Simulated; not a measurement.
The numbers below are computed, except where a source is named.
Species: Cn III. Configuration: [Hg] 5f14 6p5 6d10 7s1 (not the ground configuration).

Code: a radial shooting solver on a logarithmic mesh with Libxc functionals. Model: non-relativistic Kohn-Sham, PBE, spin-polarised, spherical densities, point nucleus; open shells are filled with parallel spins first (spin-orbit coupling, left out, can overturn this in heavy ions); relativity is left out, which matters for an element this heavy.

Energy parts (hartree):
part                       energy
total                 -40940.3233
kinetic                40933.6778
electron-nucleus      -96954.4923
Hartree                15680.2910
exchange-correlation    -599.7998

Orbitals (lengths in bohr, moments of r in powers of bohr; r(max) is where P^2 peaks):
| orbital | occ. | eigenvalue (hartree) | r(max) | <1/r> | <r^2> |
|---|---|---|---|---|---|
| 1s up | 1 | -5555.040 | 0.008959 | 111.4 | 0.0002428 |
| 1s down | 1 | -5555.037 | 0.008959 | 111.4 | 0.0002428 |
| 2s up | 1 | -1003.562 | 0.04822 | 26.64 | 0.003674 |
| 2s down | 1 | -1003.560 | 0.04822 | 26.64 | 0.003674 |
| 2p up | 3 | -977.2314 | 0.03723 | 26.70 | 0.002684 |
| 2p down | 3 | -977.2289 | 0.03723 | 26.70 | 0.002684 |
| 3s up | 1 | -270.8995 | 0.1288 | 10.68 | 0.02150 |
| 3s down | 1 | -270.8980 | 0.1288 | 10.68 | 0.02150 |
| 3p up | 3 | -257.4471 | 0.1202 | 10.65 | 0.01943 |
| 3p down | 3 | -257.4451 | 0.1202 | 10.65 | 0.01943 |
| 3d up | 5 | -232.2914 | 0.09290 | 10.63 | 0.01444 |
| 3d down | 5 | -232.2895 | 0.09290 | 10.63 | 0.01444 |
| 4s up | 1 | -76.89903 | 0.2739 | 5.026 | 0.09032 |
| 4s down | 1 | -76.89627 | 0.2739 | 5.026 | 0.09032 |
| 4p up | 3 | -70.26311 | 0.2693 | 4.962 | 0.08893 |
| 4p down | 3 | -70.26015 | 0.2693 | 4.962 | 0.08893 |
| 4d up | 5 | -57.78156 | 0.2551 | 4.839 | 0.08434 |
| 4d down | 5 | -57.77860 | 0.2551 | 4.839 | 0.08434 |
| 4f up | 7 | -40.18414 | 0.2089 | 4.663 | 0.07167 |
| 4f down | 7 | -40.18143 | 0.2089 | 4.663 | 0.07167 |
| 5s up | 1 | -19.32398 | 0.5356 | 2.483 | 0.3422 |
| 5s down | 1 | -19.31864 | 0.5356 | 2.483 | 0.3422 |
| 5p up | 3 | -16.41573 | 0.5436 | 2.402 | 0.3597 |
| 5p down | 3 | -16.41014 | 0.5436 | 2.402 | 0.3596 |
| 5d up | 5 | -11.12526 | 0.5603 | 2.229 | 0.4033 |
| 5d down | 5 | -11.11878 | 0.5603 | 2.229 | 0.4030 |
| 5f up | 7 | -4.34851 | 0.5951 | 1.898 | 0.5333 |
| 5f down | 7 | -4.33852 | 0.5951 | 1.900 | 0.5319 |
| 6s up | 1 | -3.69023 | 1.078 | 1.129 | 1.489 |
| 6s down | 1 | -3.66000 | 1.077 | 1.129 | 1.489 |
| 6p up | 3 | -2.72204 | 1.143 | 1.037 | 1.749 |
| 6p down | 2 | -2.69184 | 1.143 | 1.037 | 1.749 |
| 6d up | 5 | -1.19950 | 1.345 | 0.8127 | 2.840 |
| 6d down | 5 | -1.16972 | 1.346 | 0.8128 | 2.835 |
| 7s up | 1 | -0.74539 | 2.520 | 0.4412 | 8.844 |
| 7s down | 0 | -0.71278 | 2.523 | 0.4414 | 8.835 |

The highest occupied level is 7s up at -20.283 eV. The density falls to 0.001 e/bohr^3 at r = 3.99 bohr. The electron density at the nucleus is 1.021e+06 e/bohr^3. The spin density at the nucleus is 31.76 e/bohr^3 (1s -0.20, 2s 0.05, 3s 0.07, 4s 0.01, 5s 0.10, 6s -0.21, 7s 31.93). Summed over all electrons, <r^2> = 66.16 bohr^2, which gives a Langevin (diamagnetic) susceptibility term of -52.4 x 10^-6 cm^3/mol.

The calculation behind this took 0.38 s of wall time on one thread (processor not recorded).
